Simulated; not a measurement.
Reactions of `CB(S)O[SiH3]`.

Program: an electronic-structure code. Geometries: PBE0-D4/def2-TZVP. ΔE: electronic, gas phase. CBS: MP2 limit from def2 TZ/QZ plus the TZ coupled-cluster correction, frozen cores. This one scheme is used for every species. DFT in def2-TZVPP. For Br, Ge outer-core shells are correlated without core-valence functions, which leaves a few kJ/mol of doubt a bond. Scalar relativity is left out up to krypton. Each species was taken in one conformer, which may not be the lowest.

```csv
reaction,PBE0-D4 (kJ/mol),B2PLYP (kJ/mol),CCSD(T)/CBS(def2) (kJ/mol)
`CB(S)O[SiH3]` + `NC[SiH2]S` → `NC[SiH2]S[SiH3]` + `CB(O)S`,9,28,22
`CB(S)O[SiH3]` + `OC(F)(F)F` → `FC(F)(F)O[SiH3]` + `CB(O)S`,2,0,1
`CB(S)O[SiH3]` + `C[SiH2][GeH2][F]` → `[F][GeH2][SiH2][SiH3]` + `COB(C)S`,149,168,167
`CB(S)O[SiH3]` + `CC[Si]N` → `CB(N)O[SiH3]` + `CC[Si]S`,-41,-39,-37
`CB(S)O[SiH3]` + `C=C(N)Br` → `C=C(Br)N[SiH3]` + `CB(O)S`,32,37,34
`CB(S)O[SiH3]` + `C[SiH2]Br` → `CB(C)S` + `[SiH3]O[SiH2]Br`,9,4,3
`CB(S)O[SiH3]` + `CNCS` → `CNCSC` + `[SiH3]OBS`,47,46,47
`CB(S)O[SiH3]` + `C=NCS` → `C=NCS[SiH3]` + `CB(O)S`,16,31,26
`CB(S)O[SiH3]` + `C#CS` → `C#CS[SiH3]` + `CB(O)S`,15,28,25
`CB(S)O[SiH3]` + `F[CH]1[S][GeH2]1` → `FB(S)O[SiH3]` + `C[CH]1[S][GeH2]1`,-182,-190,-195
```

Largest T1 diagnostic: 0.013, for `CC[Si]S`.

Wall-clock times of runs on species here: PBE0-D4/def2-TZVP vibrational analysis (21 runs), 42 s to 6.8 min each. They ran on 2 to 4 threads of various AMD EPYC and Arm Neoverse processors (where recorded), plus one NVIDIA H100 GPU for one of the runs. Some shared hosts and GPUs; development build.
